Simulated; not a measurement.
Results of a calculation; reference values are marked as such.
Problem. At XVII, configuration [Xe] 4f14 7p1 (not the ground configuration). Level of theory: scalar-relativistic Kohn-Sham, BLYP, spin-polarised, spherical densities, point nucleus; open shells are filled with parallel spins first (spin-orbit coupling, left out, can overturn this in heavy ions) (a radial shooting solver on a logarithmic mesh with Libxc functionals). Some entries of the table are withheld. Estimate them.

orbital,occ.,eigenvalue (hartree),<1/r> (bohr^-1)
1s up,1,-3539.027,107.4
1s down,1,-3539.025,107.4
2s up,1,-652.0606,25.25
2s down,1,-652.0597,25.25
2p up,3,-556.3094,21.86
2p down,3,-556.3082,21.86
3s up,1,-168.5240,9.351
3s down,1,-168.5230,9.351
3p up,3,-141.3658,8.378
3p down,3,-141.3647,8.378
3d up,5,-115.0225,7.840
3d down,5,-115.0214,7.840
4s up,1,-49.04660,4.054
4s down,1,-49.04488,4.054
4p up,3,-40.12855,3.626
4p down,3,-40.12673,3.626
4d up,5,-30.22644,3.275
4d down,5,-30.22442,3.275
4f up,7,(1),2.922
4f down,7,(2),2.923
5s up,1,-18.38938,1.845
5s down,1,-18.38343,1.845
5p up,3,-15.54057,1.644
5p down,3,-15.53368,1.644
7p up,1,-5.35195,0.5957

Solution. 
(1) 4f up eigenvalue (hartree): -19.38423
(2) 4f down eigenvalue (hartree): -19.38204

Cost: the run behind this needed 0.41 s (wall time) on one thread (processor not recorded).
